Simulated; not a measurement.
Consider the redistribution: `O=C=NBF` + `N[SiH2][O][SnH3]` → `N[SiH2]OBF` + `O=C=[N][SnH3]`.

Isolated molecules relaxed with PBE0-D4/def2-TZVP; ΔE leaves out vibrations. CBS: MP2 limit from def2 TZ/QZ plus the TZ coupled-cluster correction, frozen cores. This one scheme is used for every species. def2 core potentials past Kr. For Sn outer-core shells are correlated without core-valence functions, which leaves a few kJ/mol of doubt a bond. Each species was taken in one conformer, which may not be the lowest.

```tsv
species	MP2/CBS(def2) energy (Eh)
`O=C=NBF`	-293.16130
`N[SiH2][O][SnH3]`	-637.20490
`N[SiH2]OBF`	-546.67555
`O=C=[N][SnH3]`	-383.70792
```

Work out ΔE.

ΔE = (-546.67555) + (-383.70792) − (-293.16130) − (-637.20490) = -0.01727 Eh = -10.8 kcal/mol. CCSD(T)/CBS gives -11.0 kcal/mol.

Largest T1 diagnostic among the species: 0.016.

In def2-TZVPP, CCSD(T) changes the Hartree–Fock value by +2.6 kcal/mol (the triples alone add +0.6 kcal/mol) and MP2 changes it by +2.8 kcal/mol. The D4 term adds +1.0 kcal/mol with B3LYP and +0.6 kcal/mol with PBE0; it sums over pairs of atoms, weighted by their polarisabilities, and B3LYP, whose exchange is more repulsive, gets the larger term. From PBE to PBE0 (25 % exact exchange), in def2-TZVPP and without D4, ΔE moves by −1.5 kcal/mol.

B3LYP here is the variant with VWN-RPA as its local correlation; programs differ in this.

Wall times of runs on species here (6 to 11 atoms): PBE0-D4/def2-TZVPP single point (4 runs), 1.3 to 3.6 s each on 2 to 4 threads; CCSD(T)/def2-TZVPP single point (4 runs), 3.5 s to 3 min each on 2 to 4 threads, plus one NVIDIA H100 GPU for one of the runs. They ran on various AMD EPYC and Arm Neoverse processors. The hosts and some GPUs were shared, so the times are rough. The program was a development build.
